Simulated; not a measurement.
Valence configurations of Es2+ (all share [Rn]). Method: non-relativistic Kohn-Sham, BLYP, spin-polarised, spherical densities, point nucleus; open shells are filled with parallel spins first (spin-orbit coupling, left out, can overturn this in heavy ions); relativity is left out, which matters for an element this heavy; computed with a radial shooting solver on a logarithmic mesh with Libxc functionals. Energies are relative to 5f11; eigenvalues in eV for spin up.

| valence | E (eV) | moment (Bohr magnetons) | e(5f) | e(6d) | e(7p) | e(7s) |
|---|---|---|---|---|---|---|
| 5f11 | 0.000 | 3 | -26.481 | - | - | - |
| 5f10.5 6d0.5 | 5.700 | 4 | -29.252 | -14.920 | - | - |
| 5f10.5 7s0.5 | 6.466 | 4 | -30.632 | - | - | -14.184 |
| 5f10 6d1 | 12.140 | 5 | -32.027 | -15.788 | - | - |
| 5f10 7s1 | 14.305 | 5 | -34.872 | - | - | -15.217 |
| 5f10 7p1 | 17.945 | 5 | -35.774 | - | -12.055 | - |
| 5f9 6d1 7p1 | 34.352 | 7 | -41.441 | -20.079 | -12.472 | - |
| 5f9 7s1 7p1 | 38.451 | 7 | -44.421 | - | -13.441 | -17.520 |
| 5f9 7p2 | 42.531 | 7 | -45.261 | - | -13.841 | - |
| 5f7 6d2 7p2 | 87.340 | 11 | -56.890 | -26.034 | -14.493 | - |

NIST lists [Rn] 5f11 as the ground configuration; this level of theory agrees among the configurations tried. The energies are those of spherical high-spin densities, not of single terms. Relativity is left out, which favours d and f over s occupation in heavy atoms.

Cost: 10 timed runs behind this needed 0.26 to 0.3 s of wall time each (median 0.28 s), on one thread (processor not recorded).
